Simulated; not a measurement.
Sc4+, 17 electrons, occupied as [Ne] 3s2 3p5. Method: scalar-relativistic Kohn-Sham, LDA (Slater exchange, Perdew-Zunger correlation), spin-polarised, spherical densities, point nucleus; open shells are filled with parallel spins first; computed with a radial shooting solver on a logarithmic mesh with Libxc functionals.

Radial electron density D(r) = 4 pi r^2 rho(r):

```
   r/bohr * D(r) (the largest magnitude, 26.2, reaches the edge; | marks zero)
 0.004309 |  *
 0.004858 |  *
 0.005477 |   *
 0.006176 |    *
 0.006963 |     *
 0.007851 |       *
 0.008852 |        *
 0.009981 |          *
  0.01125 |            *
  0.01259 |               *
  0.01419 |                  *
    0.016 |                     *
  0.01804 |                         *
  0.02034 |                            *
  0.02293 |                                 *
  0.02586 |                                     *
  0.02916 |                                         *
  0.03287 |                                            *
  0.03677 |                                               *
  0.04146 |                                                  *
  0.04674 |                                                   *
   0.0527 |                                                   *
  0.05942 |                                                  *
    0.067 |                                                *
  0.07554 |                                             *
  0.08517 |                                          *
  0.09603 |                                       *
   0.1074 |                                      *
   0.1211 |                                      *
   0.1365 |                                       *
    0.154 |                                          *
   0.1736 |                                               *
   0.1957 |                                                   *
   0.2207 |                                                      *
   0.2488 |                                                      *
   0.2805 |                                                   *
   0.3138 |                                              *
   0.3538 |                                       *
   0.3989 |                              *
   0.4497 |                      *
   0.5071 |                *
   0.5717 |             *
   0.6446 |             *
   0.7268 |              *
   0.8195 |               *
   0.9166 |                *
    1.033 |               *
    1.165 |            *
    1.314 |         *
    1.481 |      *
     1.67 |   *
    1.883 | *
    2.123 |*
    2.394 *
    2.677 *
    3.019 *
    3.404 *
    3.838 *
```

D(r) has 3 maxima, at r = 0.0502, 0.239, 0.902 bohr, and minima at 0.115, 0.619 bohr, inside which lie 2.14, 10.38 electrons.

Cost: the calculation behind this took 0.09 s of wall time on one thread (processor not recorded).
